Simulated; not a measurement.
Task: All-electron atom: the lawrencium ion Lr44+ in [Kr] 4d10 4f13 (the NIST ground configuration). Method: Dirac Kohn-Sham, BLYP, spin-unpolarised, spherical densities, finite nucleus; open shells fill j = l - 1/2 first; Fermi nuclear charge, rms radius 5.95 fm (estimated from 0.836 A^(1/3) + 0.57 fm); computed with a radial shooting solver on a logarithmic mesh with Libxc functionals.

Spin-orbit splittings of the eigenvalues, e(l+1/2) - e(l-1/2), with zeta = 2 splitting/(2l+1) and mean radii in bohr:

| shell | occ. | splitting (eV) | zeta (eV) | <r> j=l-1/2 | <r> j=l+1/2 |
|---|---|---|---|---|---|
| 2p | 6 | 6840 | 4560 | 0.03730 | 0.04914 |
| 3p | 6 | ? | ? | 0.1146 | 0.1355 |
| 3d | 10 | 306.9 | 122.8 | 0.1160 | 0.1219 |
| 4p | 6 | 468.0 | 312.0 | 0.2574 | 0.2941 |
| 4d | 10 | 83.98 | 33.59 | 0.2849 | 0.2948 |
| 4f | 13 | 24.83 | 7.096 | 0.2718 | 0.2763 |

Estimate the 3p splitting.

Result: 1631 eV (zeta = 1087 eV).

The calculation behind this took 0.11 s of wall time on one thread (processor not recorded).
